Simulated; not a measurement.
Frontier orbitals of `BNCO`.

```xyz
10

B     0.9896    0.5074    1.1101
N     0.2679   -0.4340    0.3918
C    -0.8849   -0.1779   -0.4294
O    -0.6567   -0.4568   -1.7846
H     0.6365    1.6517    1.0694
H     1.9395    0.1537    1.7447
H     0.5496   -1.4038    0.3942
H    -1.1750    0.8654   -0.2651
H    -1.7166   -0.8252   -0.1405
H     0.0501    0.1196   -2.0907
```

The species carries charge 0 and has multiplicity 1. The structure was optimised at the PBE0-D4/def2-TZVP level. It is one conformer, not always the lowest. Basis def2-TZVPP, the Gaussian-basis code of the program.

```csv
functional,HOMO (eV),LUMO (eV)
LC-ωPBE,-11.04,2.12
```

Question: Give HOMO and LUMO (eV) with LDA (SPW92), PBE, revPBE, BLYP, r2SCAN, B97M-V, PBE0, B3LYP, r2SCANh, r2SCAN0, HSE06 (plane-wave form), BHLYP, CAM-B3LYP, ωB97X-V, ωB97M-V, HF. (Best estimate.)

Answer: The calculation gave: 
```tsv
functional	HOMO	LUMO
LDA (SPW92)	-6.87	-1.27
PBE	-6.70	-1.02
revPBE	-6.64	-0.92
BLYP	-6.60	-0.90
r2SCAN	-7.00	-0.64
B97M-V	-7.14	-0.77
PBE0	-8.22	-0.07
B3LYP	-7.98	-0.31
r2SCANh	-7.58	-0.31
r2SCAN0	-8.42	0.17
HSE06 (plane-wave form)	-7.81	-0.44
BHLYP	-9.57	0.84
CAM-B3LYP	-9.67	0.94
ωB97X-V	-10.67	2.01
ωB97M-V	-10.62	1.72
HF	-11.62	2.94
```

B3LYP here is the variant with VWN-RPA as its local correlation; programs differ in this. LC-ωPBE has ω = 0.4 bohr⁻¹. Positive LUMOs are unbound and depend on the basis.

Wall times of runs on this molecule (10 atoms): LC-wPBE/def2-TZVPP single point, 2.8 s; PBE0-D4/def2-TZVPP single point, 2.9 s; wB97X-V/def2-TZVPP single point, 8.5 s; wB97M-V/def2-TZVPP single point, 11 s; PBE0-D4/def2-TZVP relaxation, 27 s; PBE0-D4/def2-TZVP vibrational analysis, 1.9 min. They ran on 2 threads of Arm Neoverse V1. The hosts were shared with other jobs. The program was a development build.
